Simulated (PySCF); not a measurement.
```xyz
3
charge 0 multiplicity 1, angstrom
Br   -0.0583    0.0000   -0.3110
O    -1.3688    0.0000    0.6614
F     1.3947    0.0000    0.7386
```

These are results of PBE0/[Br def2-TZVP, O def2-TZVP, F def2-TZVP], no relativity, density fitting, PySCF, not measurements.

This geometry of BrOF is a stationary point at this level.

What is the point group?

Cs.

Is it a minimum?

Yes: all harmonic wavenumbers are real.

List the harmonic modes with their infrared intensities.


```
symmetry  ω (cm⁻¹)  IR (km/mol)     type
      a'       261          8.2     bend
      a'       598         99.9  stretch
      a'       934         40.1  stretch
```

Other isomers or separated fragments may lie lower.

Run time: the PySCF run behind this (3 atoms in its input) took 17 s on 4 threads (processor not recorded).
